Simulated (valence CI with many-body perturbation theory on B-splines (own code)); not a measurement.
## Energy levels of Fl¹¹⁺

Calculated by configuration interaction combined with many-body perturbation theory (CI+MBPT): three valence electrons over a frozen Dirac-Fock core [Rn] 5f14, radial functions for each j: 9 s, 9 p, 10 d, 8 f, 5 g, 3 h, 1 i, with the one-electron correlation potential Σ1 (screened to all orders), the two-electron term Σ2, the three-electron term Σ3, Breit, model QED; selected single and double excitations, second order for the rest, scaled by the run's own slope (own B-spline code, finite nucleus).

No measured levels were compared; by estimate terms of the open shell hold to 2 to 4 % of their energy, and close levels can change places. Core correlation moves these levels by up to 14000 cm⁻¹, and in measured spectra 5 to 20 % of such shifts remained as error; rates that hang on mixing are uncertain with them. The list stops below the first excitations out of the core. The start configuration was taken from a lighter ion of the sequence.

Levels 1 to 38 of 38, with energies above the lowest level, (6d3/2^3) J=3/2. "Leading %" is the weight of the configuration and term that name the level; weights of strongly mixed levels are sums over their largest components and can fall short. In the jj column 3d3/2^4 stands for four electrons in 3d with j = 3/2.

```tsv
No.	Configuration	Term	J	E (eV)	Leading %	g	Second component	Leading jj
1	6d3	4F	3/2	0.000	50	0.694	36 % 6d3 2D	6d3/2^3 (96 %)
2	6d3	4F	5/2	5.160	84	1.056	14 % 6d3 2D	6d3/2^2 6d5/2 (98 %)
3	6d3	4P	3/2	5.914	39	1.202	30 % 6d3 2P	6d3/2^2 6d5/2 (97 %)
4	6d3	2G	7/2	6.471	47	1.060	38 % 6d3 4F	6d3/2^2 6d5/2 (94 %)
5	6d3	4P	1/2	6.544	57	1.821	42 % 6d3 2P	6d3/2^2 6d5/2 (99 %)
6	6d3	2H	9/2	6.604	44	1.053	42 % 6d3 2G	6d3/2^2 6d5/2 (98 %)
7	6d3	4P	5/2	9.352	43	1.298	35 % 6d3 2D	6d3/2^2 6d5/2 (90 %)
8	6d3	4F	7/2	11.558	61	1.108	36 % 6d3 2G	6d3/2 6d5/2^2 (97 %)
9	6d3	4F	9/2	12.148	52	1.142	42 % 6d3 2H	6d3/2 6d5/2^2 (96 %)
10	6d3	4P	3/2	12.670	42	1.142	38 % 6d3 2D	6d3/2 6d5/2^2 (98 %)
11	6d3	2P	1/2	12.858	57	1.514	42 % 6d3 4P	6d3/2 6d5/2^2 (98 %)
12	6d3	2D	5/2	13.357	39	1.251	33 % 6d3 4P	6d3/2 6d5/2^2 (90 %)
13	6d3	2H	11/2	13.424	100	1.090		6d3/2 6d5/2^2 (100 %)
14	6d3	2D	5/2	14.223	48	1.110	37 % 6d3 2F	6d3/2 6d5/2^2 (95 %)
15	6d3	2F	7/2	14.444	81	1.101	17 % 6d3 2G	6d3/2 6d5/2^2 (97 %)
16	6d3	2D	3/2	16.691	68	0.953	24 % 6d3 2P	6d3/2 6d5/2^2 (86 %)
17	6d3	2G	9/2	18.464	52	1.157	34 % 6d3 4F	6d5/2^3 (97 %)
18	6d3	2D	3/2	20.100	55	1.071	31 % 6d3 2P	6d5/2^3 (86 %)
19	6d3	2D	5/2	21.487	62	1.168	21 % 6d3 2F	6d5/2^3 (93 %)
20	6d2 7s	4F	3/2	23.406	80	0.488	18 % 6d2 7s 2D	6d3/2^2 7s (97 %)
21	6d2 7s	4F	5/2	24.229	49	1.041	25 % 6d2 7s 2F	6d3/2^2 7s (95 %)
22	6d2 7s	4P	1/2	26.636	64	2.279	24 % 6d2 7s 2S	6d3/2^2 7s (93 %)
23	6d2 7s	4F	7/2	29.469	89	1.223	9 % 6d2 7s 2F	6d3/2 6d5/2 7s (98 %)
24	6d2 7s	4F	5/2	30.094	48	1.120	20 % 6d2 7s 2F	6d3/2 6d5/2 7s (96 %)
25	6d2 7s	4P	3/2	30.821	85	1.578	9 % 6d2 7s 2D	6d3/2 6d5/2 7s (99 %)
26	6d2 7s	2G	9/2	31.322	56	1.208	44 % 6d2 7s 4F	6d3/2 6d5/2 7s (93 %)
27	6d2 7s	2F	5/2	31.341	48	1.182	38 % 6d2 7s 4P	6d3/2 6d5/2 7s (98 %)
28	6d2 7s	2P	3/2	32.199	41	1.067	36 % 6d2 7s 2D	6d3/2 6d5/2 7s (92 %)
29	6d2 7s	2G	7/2	32.238	72	0.958	27 % 6d2 7s 2F	6d3/2 6d5/2 7s (99 %)
30	6d2 7s	2P	1/2	32.885	74	1.133	22 % 6d2 7s 4P	6d3/2 6d5/2 7s (94 %)
31	6d2 7s	4F	9/2	36.479	56	1.236	44 % 6d2 7s 2G	6d5/2^2 7s (93 %)
32	6d2 7s	2D	5/2	37.598	52	1.340	40 % 6d2 7s 4P	6d5/2^2 7s (99 %)
33	6d2 7s	2F	7/2	37.901	63	1.086	26 % 6d2 7s 2G	6d5/2^2 7s (97 %)
34	6d2 7s	2P	3/2	38.796	55	1.130	35 % 6d2 7s 2D	6d5/2^2 7s (94 %)
35	6d2 7p	4G°	5/2	39.184	53	0.745	36 % 6d2 7p 2F°	6d3/2^2 7p1/2 (99 %)
36	6d2 7p	2D°	3/2	40.587	41	0.773	36 % 6d2 7p 4F°	6d3/2^2 7p1/2 (97 %)
37	6d2 7s	2S	1/2	41.166	73	1.925	14 % 6d2 7s 4P	6d5/2^2 7s (96 %)
38	6d2 7p	4D°	1/2	42.555	42	0.670	40 % 6d2 7p 2P°	6d3/2^2 7p1/2 (97 %)
```

The ionisation energy to 6d2 3F_2 of the next ion comes out as 178.47 eV. All 38 levels together are meant to be complete up to 43.233 eV.

The calculation behind this took 2.2 min (wall time) on one thread of Intel Xeon at 2.3 GHz. The host was shared with other jobs.
